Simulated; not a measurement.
The numbers below are computed, except where a source is named.
Pa, configuration [Rn] 5f3 7s2 (not the ground configuration).

Level of theory: scalar-relativistic Kohn-Sham, PBE, spin-polarised, spherical densities, finite nucleus; open shells are filled with parallel spins first (spin-orbit coupling, left out, can overturn this in heavy ions); Fermi nuclear charge, rms radius 5.6995 fm (a radial shooting solver on a logarithmic mesh with Libxc functionals).

Energy parts (eV):
| part | energy |
|---|---|
| total | -739893.78 |
| kinetic | 865188.02 |
| electron-nucleus | -1868880.84 |
| Hartree | 276389.91 |
| exchange-correlation | -12590.87 |

Orbitals (lengths in bohr, moments of r in powers of bohr; <r^-3> diverges for s and p1/2; r(max) is where P^2 peaks):
\begin{tabular}{lrrrrr}
orbital & occ. & eigenvalue (eV) & <r^-3> & r(max) & <r^4> \\ \hline
1s down & 1 & -112885.0 & - & 0.008291 & 2.077e-07 \\
1s up & 1 & -112885.0 & - & 0.008291 & 2.077e-07 \\
2s up & 1 & -21017.93 & - & 0.04913 & 0.00002860 \\
2s down & 1 & -21017.93 & - & 0.04913 & 0.00002860 \\
2p up & 3 & -17537.91 & 45340 & 0.04184 & 0.00002573 \\
2p down & 3 & -17537.91 & 45340 & 0.04184 & 0.00002573 \\
3s up & 1 & -5283.494 & - & 0.1390 & 0.001010 \\
3s down & 1 & -5283.300 & - & 0.1390 & 0.001010 \\
3p up & 3 & -4314.052 & 10950 & 0.1414 & 0.001194 \\
3p down & 3 & -4313.851 & 10950 & 0.1414 & 0.001194 \\
3d up & 5 & -3455.694 & 1229 & 0.1156 & 0.0009209 \\
3d down & 5 & -3455.540 & 1229 & 0.1155 & 0.0009208 \\
4s up & 1 & -1333.197 & - & 0.3097 & 0.02055 \\
4s down & 1 & -1333.068 & - & 0.3097 & 0.02056 \\
4p up & 3 & -1016.169 & 2860 & 0.3304 & 0.02840 \\
4p down & 3 & -1016.063 & 2860 & 0.3304 & 0.02840 \\
4d up & 5 & -691.2593 & 291.9 & 0.3337 & 0.03592 \\
4d down & 5 & -691.1450 & 291.8 & 0.3337 & 0.03590 \\
4f up & 7 & -345.1017 & 64.73 & 0.2908 & 0.04258 \\
4f down & 7 & -344.9164 & 64.73 & 0.2908 & 0.04251 \\
5s up & 1 & -290.6712 & - & 0.6467 & 0.3812 \\
5s down & 1 & -290.0107 & - & 0.6463 & 0.3792 \\
5p up & 3 & -193.6002 & 661.5 & 0.7184 & 0.6312 \\
5p down & 3 & -192.6815 & 664.7 & 0.7177 & 0.6268 \\
5d up & 5 & -90.1252 & 54.12 & 0.8165 & 1.350 \\
5d down & 5 & -88.8883 & 54.54 & 0.8149 & 1.338 \\
6s up & 1 & -43.8553 & - & 1.391 & 9.662 \\
6s down & 1 & -42.3152 & - & 1.392 & 9.833 \\
6p up & 3 & -21.1329 & 102.0 & 1.667 & 24.55 \\
6p down & 3 & -19.8480 & 99.38 & 1.673 & 25.73 \\
7s up & 1 & -3.9299 & - & 3.645 & 655.3 \\
7s down & 1 & -3.5806 & - & 3.738 & 743.6 \\
5f up & 3 & -0.6085 & 4.090 & 1.133 & 90.77 \\
\end{tabular}

The highest occupied level is 5f up at -0.608 eV. The density falls to 0.001 e/bohr^3 at r = 5.39 bohr. Summed over all electrons, <r^2> = 105.2 bohr^2, which gives a Langevin (diamagnetic) susceptibility term of -83.3 x 10^-6 cm^3/mol. The spin density at the nucleus is 0.55 e/bohr^3 (1s 0.05, 2s -0.44, 3s -4.25, 4s 4.21, 5s -20.64, 6s 10.97, 7s 10.64). Spin moment in Bohr magnetons: 3.

Timing: the calculation behind this took 0.44 s (wall time) on one thread (processor not recorded).
